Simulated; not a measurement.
Candidate structures and what became of them. GaH5. Multiplicity 1 throughout.

Level of theory: CAM-B3LYP/def2-TZVP, restricted as run.

|  | start | first stationary point | final structure | point group | ΔE (kcal/mol) |
|---|---|---|---|---|---|
| A | trigonal bipyramidal | saddle of order 3 (D3h; trigonal bipyramidal) | complex of GaH3 + H2 (closest contact Ga···H 2.3 Å), [GaH3].[H][H]; an H2 unit (H–H 0.75 Å) sits side-on at Ga | Cs | 0.0 |
| B | pentagonal planar | first-order saddle (C2v; five-coordinate with largest angles of 138° and 111°) | complex of GaH3 + H2 (closest contact Ga···H 2.3 Å), [GaH3].[H][H]; an H2 unit (H–H 0.75 Å) sits side-on at Ga | Cs | 0.0 |
| C | square pyramidal | saddle of order 2 (C4v; five-coordinate with largest angles of 131° and 131°) | complex of GaH3 + H2 (closest contact Ga···H 2.3 Å), [GaH3].[H][H]; an H2 unit (H–H 0.75 Å) sits side-on at Ga | Cs | 0.0 |

A symmetric start tends to keep its symmetry and may stop on a saddle point; such points were followed down their imaginary modes. ΔE is the electronic energy of the final structure above the lowest one found. Bonds are judged by distance (1.2 times the sum of covalent radii, 1.32 for bridging hydrogen, 1.5 where pieces are held stiffly; atoms across a flat four-ring of two O, N, S or halogen bridges, and doubly bridged s-block atoms, are not joined). These are local relaxations, not a global search.
Distances between the pieces and their soft modes are only loosely converged.
